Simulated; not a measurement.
```xyz
12

C     1.4397    0.1566    0.6392
C     0.5324   -0.5967   -0.2181
C    -0.8084   -0.7195   -0.0122
Al    0.2219    1.6082   -0.0251
S    -1.8980   -1.3004   -1.2629
H     1.2628    0.0609    1.7096
H     2.4868    0.0907    0.3687
H     0.8995   -0.8815   -1.2030
H    -1.2472   -0.4910    0.9557
H     0.3848    2.1967   -1.4836
H    -0.7873    2.1430    1.0688
H    -2.4868   -2.2671   -0.5373
```

Total charge 0; spin multiplicity 1. The bonds changed during the relaxation, so this is another structure than the one it started from.

(1) List the PBE/def2-TZVPP orbital energies in eV (the Gaussian-basis code of the program). (An estimate is asked.)

## Answers

(1) The program gave: Occupied: -2396.15, -1506.29, -270.23, -270.12, -268.92, -209.07, -155.25, -155.14, -154.95, -106.57, -68.65, -68.49, -68.43, -21.01, -18.96, -16.33, -14.16, -11.97, -11.31, -10.88, -9.71, -9.39, -8.72, -7.93, -7.05, -6.71, -5.46. Lowest empty: -1.79, -1.00, -0.49, 0.08, 0.60, 0.71, 1.08, 1.71.
